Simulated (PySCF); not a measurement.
Spinor energies of Ac⁴⁷⁺ (actinium, charge +47)

Start: [Kr] 4d6; 4d3/2 filled at m_j = -3/2, -1/2, +1/2, +3/2; 4d5/2 filled at m_j = +3/2, +5/2. Calculated with PySCF 2.14 in an uncontracted even-tempered set (16 s from 6.6 bohr⁻², ratio 2.8; 14 p from 8.5 bohr⁻², ratio 2.8; 9 d from 8.5 bohr⁻², ratio 2.8; 3 f from 35 bohr⁻², ratio 3): generalised Hartree-Fock with the X2C-1e Hamiltonian and a Gaussian nucleus; one run each with spin-orbit coupling (SO) switched off, then screened by Boettger's factors.

| spinor shell | electrons | ε, spin-free (eV) | ε, screened SO (eV) | weight of nominal j (screened SO) | rms radius, screened SO (bohr) |
| --- | --- | --- | --- | --- | --- |
| 1s1/2 | 2 | -109685.1 | -109618.3 | 1.000 | 0.0161 |
| 2s1/2 | 2 | -22276.5 | -22253.7 | 1.000 | 0.0650 |
| 2p1/2 | 2 | -19115.6 | -21499.7 | 1.000 | 0.0546 |
| 3s1/2 | 2 | -7288.2 | -7279.6 | 1.000 | 0.164 |
| 3p1/2 | 2 | -6383.0 | -6942.0 | 1.000 | 0.156 |
| 3p3/2 | 4 | -6383.0 | -6169.9 | 1.000 | 0.174 |
| 3d3/2 | 4 | -5552.2 | -5646.9 | 1.000 | 0.151 |
| 3d5/2 | 6 | -5552.2 | -5481.6 | 1.000 | 0.155 |
| 4s1/2 | 2 | -3245.9 | -3242.5 | 1.000 | 0.342 |
| 4p1/2 | 2 | -2912.3 | -3100.2 | 1.000 | 0.339 |
| 4p3/2 | 4 | -2912.3 | -2838.6 | 1.000 | 0.371 |
| 4d3/2 | 4 | -2599.1 | -2623.8 | 0.996 | 0.352 |
| 4d5/2 | 2 | -2599.1 | -2573.9 | 0.996 | 0.360 |

Q: Where does 2p3/2 lie, and what is the 2p spin-orbit splitting (screened SO)?

A: At -18241.4 eV, 3258.3 eV above 2p1/2.

```csv
quantity,spin-free,screened SO
E (hartree),-24166.69257,-24236.25053
M_J,4,4
⟨J²⟩,20.000,20.004
⟨L²⟩,6.000,13.454
⟨S²⟩,6.000,2.903
```

Each row is a mean over spinors that exchange with the open shell spreads, by up to 25.986 eV (4p3/2).

Breit and QED terms are absent; they matter most for the inner s and p1/2 levels.

Densities and radii are taken from the X2C orbitals without a picture-change correction, which distorts them close to the nucleus.

Without spin-orbit coupling the j labels of p, d and f shells carry no meaning; the spin-free column gives the mean over the occupied spinors of each nl shell.

Run times: of two timed runs behind this, the shorter took 7.8 s of wall time and the longer 20 s, on one thread of Arm Neoverse V1. The hosts were shared with other jobs, which can slow a run. Work shared with other runs, such as the integrals, isn't counted.
